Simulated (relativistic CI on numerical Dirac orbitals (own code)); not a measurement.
Calculated levels, Bh XXXV

These numbers are calculated, not measured: Dirac-Coulomb-Breit CI, orbitals from a KLI potential per configuration, model QED, unscaled Slater integrals (own radial code, finite nucleus).

Configurations in the expansion (outside the closed core [Kr] 4d10 4f14): 5s2 5p6 5d5, 5s2 5p6 5d4 5f, 5s2 5p5 5d6, 5s2 5p6 5d3 5f 6s, 5s2 5p6 5d4 6p, 5s2 5p6 5d3 6s 6p, 5s2 5p6 5d3 6s2, 5s2 5p6 5d2 5f 6s2, 5s2 5p6 5d2 6s2 6p, 5p6 5d7, 5p5 5d8. Double excitations out of closed p, d and f shells are left out; levels of such configurations are missing from the list, as are those of other unlisted configurations, and high levels can miss mixing partners.

The lowest level is 5s2 5p6 5d5 2D_5/2, with 26 % of that term; Hund's rules for 5s2 5p6 5d5 give 6S with J = 5/2, of which the calculation keeps J, while another term leads.

| No. | Configuration | Term | J | E (cm⁻¹) | % | Next component (%) | Lifetime (s) |
| --- | --- | --- | --- | --- | --- | --- | --- |
| 1 | 5s2 5p6 5d5 | 2D | 5/2 | 0 | 26 | 24 4P |  |
| 2 | 5s2 5p6 5d5 | 6S | 5/2 | 199637 | 33 | 22 2F | 4.01e-06 |
| 3 | 5s2 5p6 5d5 | 4G | 7/2 | 230669 | 31 | 25 2F | 8.45e-06 |
| 4 | 5s2 5p6 5d5 | 4D | 3/2 | 234339 | 38 | 27 4P | 3.98e-06 |
| 5 | 5s2 5p6 5d5 | 2H | 11/2 | 237373 | 46 | 30 4G |  |
| 6 | 5s2 5p6 5d5 | 2G | 9/2 | 249689 | 34 | 24 4G | 2.27e-03 |
| 7 | 5s2 5p6 5d5 | 2D | 5/2 | 258970 | 37 | 24 4D | 1.63e-04 |
| 8 | 5s2 5p6 5d5 | 4P | 1/2 | 268577 | 37 | 34 2S | 5.04e-04 |
| 9 | 5s2 5p6 5d5 | 2F | 7/2 | 269835 | 40 | 36 2G | 1.93e-04 |
| 10 | 5s2 5p6 5d5 | 2D | 3/2 | 314112 | 64 | 18 4F | 4.91e-05 |
| 11 | 5s2 5p6 5d5 | 6S | 5/2 | 426962 | 37 | 26 2D | 1.99e-06 |
| 12 | 5s2 5p6 5d5 | 4D | 7/2 | 451299 | 52 | 42 4G | 3.48e-06 |
| 13 | 5s2 5p6 5d5 | 4G | 11/2 | 455284 | 51 | 49 2I | 5.21e-06 |
| 14 | 5s2 5p6 5d5 | 4G | 9/2 | 459331 | 64 | 35 2G | 5.20e-06 |
| 15 | 5s2 5p6 5d5 | 4D | 1/2 | 468371 | 79 | 18 2S | 2.80e-06 |
| 16 | 5s2 5p6 5d5 | 2I | 13/2 | 471446 | 100 |  | 2.57e-05 |
| 17 | 5s2 5p6 5d5 | 4P | 3/2 | 473167 | 54 | 35 4F | 2.09e-06 |
| 18 | 5s2 5p6 5d5 | 2F | 5/2 | 476511 | 42 | 33 4D | 3.71e-06 |
| 19 | 5s2 5p6 5d5 | 2H | 9/2 | 491916 | 52 | 47 4F | 3.24e-06 |
| 20 | 5s2 5p6 5d5 | 2G | 7/2 | 498472 | 61 | 36 2F | 1.04e-05 |
| 21 | 5s2 5p6 5d5 | 4F | 5/2 | 500278 | 65 | 26 2D | 3.02e-06 |
| 22 | 5s2 5p6 5d5 | 2D | 3/2 | 503113 | 83 | 16 4D | 7.60e-06 |
| 23 | 5s2 5p6 5d5 | 4P | 1/2 | 517693 | 48 | 42 2P | 4.14e-06 |
| 24 | 5s2 5p6 5d5 | 2G | 7/2 | 519924 | 48 | 32 2F | 5.98e-06 |
| 25 | 5s2 5p6 5d5 | 2G | 9/2 | 542030 | 81 | 10 2H | 1.08e-05 |
| 26 | 5s2 5p6 5d5 | 2P | 3/2 | 577654 | 74 | 23 2D | 9.95e-06 |
| 27 | 5s2 5p6 5d5 | 2D | 5/2 | 588919 | 81 | 9 2F | 6.28e-06 |
| 28 | 5s2 5p6 5d5 | 4P | 5/2 | 682944 | 34 | 26 2F | 1.33e-06 |
| 29 | 5s2 5p6 5d5 | 2F | 7/2 | 708035 | 28 | 27 4F | 1.93e-06 |
| 30 | 5s2 5p6 5d5 | 4D | 3/2 | 713848 | 32 | 28 2D | 1.56e-06 |

Energies count from the lowest computed level; lifetimes are radiative, by E1, M1, E2, M2, E3 decay to levels of this space only; some are left blank where a channel outside the calculation adds to the decay or the decay crosses a small, uncertain gap.

The mean weight of the leading LS term, summed over parents, in these 30 levels is 52 %, and that of the leading jj configuration (from the same eigenvectors) 98 %, so jj coupling describes them better and the LS labels are nominal.

At this charge energies of transitions that change n are usually good to better than 1 %, and those within a shell (Δn = 0) to a few per cent. Terms inside the open d or f shell come out 10 to 20 % too wide with unscaled integrals.

LS names give the leading component of a level, which can be under half, so a name can repeat, a term be missing and a line seem to break the LS rules.

The calculation behind this took 2.2 s of wall time on one thread of Arm Neoverse N1. The host was shared with other jobs, which can slow a run.
